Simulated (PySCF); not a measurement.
The aim was a calculation of ethylmethylamine (C₃H₉N), singlet, at a GFN2-xTB geometry with HF/6-31G, IEF-PCM(water) (PySCF).

The PySCF input:
```python
from pyscf import gto, scf, solvent

mol = gto.M(
    atom='''
C    -1.873852   -0.084499    0.257477
C    -0.476944   -0.525002   -0.155554
N     0.482265    0.534729    0.093685
C     1.838225    0.165589   -0.249597
H    -2.132855    0.840785   -0.249683
H    -2.602713   -0.847502   -0.003048
H    -1.919139    0.086098    1.331324
H    -0.211718   -1.461788    0.370072
H    -0.457995   -0.733703   -1.230184
H     0.438470    0.802092    1.073568
H     2.503164    0.994260   -0.012894
H     1.886784   -0.023885   -1.322570
H     2.195580   -0.735988    0.273658
''',
    basis='6-31g',
    charge=0,
    spin=0,
    verbose=3,
)

mf = scf.RHF(mol)
mf.PCM()
mf.kernel()
```

What the program printed (banner, timings and long lists left out):

```
converged SCF energy = -173.198648346493
```

Diagnose this run.

mf.PCM() returns a new object, which wasn't kept. The run ends without an error, but with the wrong result: -173.19865 Eh against -173.20527 Eh for the correct input (4.16 kcal/mol). Mend: mf = mf.PCM().
```diff
 mf = scf.RHF(mol)
-mf.PCM()
+mf = mf.PCM()
+mf.with_solvent.method = 'IEF-PCM'
+mf.with_solvent.eps = 78.3553
 mf.kernel()
```
